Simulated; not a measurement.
Results of a calculation; reference values are marked as such.
The thorium ion Th3+, 87 electrons, occupied as [Xe] 4f14 5d10 5f1 6s1.5 6p6 7s0.5 (fractional occupations, a model configuration).

Level of theory: scalar-relativistic Kohn-Sham, PBE, spin-unpolarised, spherical densities, finite nucleus; Fermi nuclear charge, rms radius 5.7848 fm (a radial shooting solver on a logarithmic mesh with Libxc functionals).

Energy parts (hartree):
total: -26431.3284
kinetic: 30774.3605
electron-nucleus: -66558.0547
Hartree: 9805.0792
exchange-correlation: -452.7134

Orbitals (lengths in bohr, moments of r in powers of bohr; r(90%) holds 90 % of the orbital's charge):
1s: occ. 2; eigenvalue (hartree) -4039.913; r(90%) 0.0261; <r> 0.01410
2s: occ. 2; eigenvalue (hartree) -749.8719; r(90%) 0.0924; <r> 0.05924
2p: occ. 6; eigenvalue (hartree) -628.1250; r(90%) 0.0897; <r> 0.05487
3s: occ. 2; eigenvalue (hartree) -188.5275; r(90%) 0.224; <r> 0.1528
3p: occ. 6; eigenvalue (hartree) -154.5120; r(90%) 0.234; <r> 0.1565
3d: occ. 10; eigenvalue (hartree) -123.8884; r(90%) 0.220; <r> 0.1422
4s: occ. 2; eigenvalue (hartree) -47.97349; r(90%) 0.475; <r> 0.3318
4p: occ. 6; eigenvalue (hartree) -36.84487; r(90%) 0.515; <r> 0.3565
4d: occ. 10; eigenvalue (hartree) -25.26807; r(90%) 0.549; <r> 0.3706
4f: occ. 14; eigenvalue (hartree) -12.87259; r(90%) 0.576; <r> 0.3702
5s: occ. 2; eigenvalue (hartree) -11.15943; r(90%) 0.985; <r> 0.6978
5p: occ. 6; eigenvalue (hartree) -7.77019; r(90%) 1.12; <r> 0.7854
5d: occ. 10; eigenvalue (hartree) -4.11304; r(90%) 1.36; <r> 0.9306
6s: occ. 1.5; eigenvalue (hartree) -2.47912; r(90%) 2.17; <r> 1.534
6p: occ. 6; eigenvalue (hartree) -1.64876; r(90%) 2.64; <r> 1.849
5f: occ. 1; eigenvalue (hartree) -0.92188; r(90%) 2.45; <r> 1.532
7s: occ. 0.5; eigenvalue (hartree) -0.80537; r(90%) 4.73; <r> 3.368

The highest occupied level is 7s at -21.915 eV. The density falls to 0.001 e/bohr^3 at r = 4.03 bohr. The electron density at the nucleus is 5.727e+06 e/bohr^3 (large components only). Summed over all electrons, <r^2> = 56.49 bohr^2, which gives a Langevin (diamagnetic) susceptibility term of -44.7 x 10^-6 cm^3/mol.

Time and hardware: the run behind this took 0.17 s on one thread (processor not recorded).
